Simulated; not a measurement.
Values are calculated unless marked as measured or tabulated.
No XXXVIII, configuration [Kr] 4d10 4f14 5s2 5p3. Code: a radial shooting solver on a logarithmic mesh with Libxc functionals. Model: Dirac Kohn-Sham, exchange-only PBE, spin-unpolarised, spherical densities, finite nucleus; open shells fill j = l - 1/2 first; Fermi nuclear charge, rms radius 5.9 fm (estimated from 0.836 A^(1/3) + 0.57 fm).

Radial electron density D(r) = 4 pi r^2 rho(r):

r (bohr)  D(r) (e/bohr)
0.001071          44.51
0.001395          59.58
0.001802          77.44
0.002346          98.83
0.00303           121.2
0.003946          143.4
0.005097          160.4
0.006637          169.1
0.008573          166.8
0.01116           155.9
0.01442           146.3
0.01878           150.6
0.02426           172.7
0.03158           197.5
0.0408            197.5
0.05312           172.7
0.06862           165.2
0.08936           191.5
0.1154            192.3
0.1491            146.9
0.1942            130.3
0.2508            144.3
0.3266            109.5
0.4218            54.93
0.5493            22.93
0.7096            6.814
0.9239           0.7788
1.193           0.02669
1.554         0.0001551

D(r) has 4 maxima, at r = 0.00713, 0.0359, 0.102, 0.249 bohr, and minima at 0.0156, 0.0633, 0.182 bohr, inside which lie 2.15, 10.70, 30.53 electrons.

The run behind this took 0.14 s of wall time on one thread (processor not recorded).
